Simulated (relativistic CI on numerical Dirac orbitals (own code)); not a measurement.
## Inner-shell lines of Ga V

These numbers are calculated, not measured: Dirac-Coulomb-Breit CI, separate exchange-only KLI orbitals for each configuration, model QED (radiative potential, 1s self-energy scaled to tabulated hydrogen-like ionisation energies), unscaled Slater integrals (own radial code, finite nucleus).

CI space (outside the closed core 2s2 2p6 3s2 3p6): 1s2 3d9, 1s 3d9 4p. Levels of other configurations are missing.

The table holds the strongest lines. The upper levels have an inner-shell vacancy. Auger decay, open to those above the ionisation limit, is not computed, and radiative decays to configurations outside the model are missing too. Absolute energies can be off by a few tenths of a per cent, and with unscaled integrals term splittings come out 10 to 25 % too wide, so close lines can change order. LS names give the leading component, which can be well under half, for lower levels too. Brackets number the levels in order of energy.

```tsv
E (eV)	Upper	Lower	A (s⁻¹)	gA (s⁻¹)
10391.1	1s 3d9 4p 4P°_1/2 [8]	1s2 3d9 2D_3/2 [2]	1.99e+12	3.98e+12
10391.1	1s 3d9 4p 2P°_3/2 [4]	1s2 3d9 2D_5/2 [1]	4.45e+12	1.78e+13
10391.4	1s 3d9 4p 2P°_1/2 [10]	1s2 3d9 2D_3/2 [2]	4.99e+12	9.98e+12
10391.5	1s 3d9 4p 2F°_5/2 [12]	1s2 3d9 2D_3/2 [2]	2.73e+12	1.64e+13
10391.5	1s 3d9 4p 4P°_3/2 [5]	1s2 3d9 2D_5/2 [1]	3.65e+12	1.46e+13
10391.5	1s 3d9 4p 4F°_7/2 [6]	1s2 3d9 2D_5/2 [1]	1.30e+12	1.04e+13
10391.9	1s 3d9 4p 2F°_5/2 [12]	1s2 3d9 2D_5/2 [1]	5.28e+11	3.17e+12
10392.0	1s 3d9 4p 2F°_7/2 [13]	1s2 3d9 2D_5/2 [1]	9.06e+12	7.25e+13
10392.1	1s 3d9 4p 2D°_5/2 [15]	1s2 3d9 2D_3/2 [2]	1.14e+12	6.83e+12
10392.2	1s 3d9 4p 2F°_5/2 [18]	1s2 3d9 2D_3/2 [2]	3.47e+12	2.08e+13
10392.4	1s 3d9 4p 2F°_7/2 [14]	1s2 3d9 2D_5/2 [1]	1.37e+12	1.10e+13
10392.5	1s 3d9 4p 2D°_5/2 [19]	1s2 3d9 2D_3/2 [2]	3.89e+12	2.33e+13
10392.6	1s 3d9 4p 4D°_3/2 [21]	1s2 3d9 2D_3/2 [2]	9.46e+11	3.78e+12
10392.7	1s 3d9 4p 2D°_5/2 [22]	1s2 3d9 2D_3/2 [2]	4.21e+11	2.53e+12
10392.7	1s 3d9 4p 2F°_5/2 [18]	1s2 3d9 2D_5/2 [1]	4.71e+12	2.82e+13
10392.7	1s 3d9 4p 2P°_1/2 [24]	1s2 3d9 2D_3/2 [2]	4.62e+12	9.24e+12
10392.9	1s 3d9 4p 2D°_3/2 [25]	1s2 3d9 2D_3/2 [2]	1.03e+13	4.14e+13
10393.0	1s 3d9 4p 2D°_5/2 [19]	1s2 3d9 2D_5/2 [1]	6.01e+12	3.61e+13
10393.1	1s 3d9 4p 2P°_3/2 [23]	1s2 3d9 2D_5/2 [1]	2.51e+12	1.01e+13
10393.4	1s 3d9 4p 2D°_3/2 [25]	1s2 3d9 2D_5/2 [1]	5.82e+11	2.33e+12
```

Time and hardware: the calculation behind this took 0.07 s on one thread (processor not recorded).
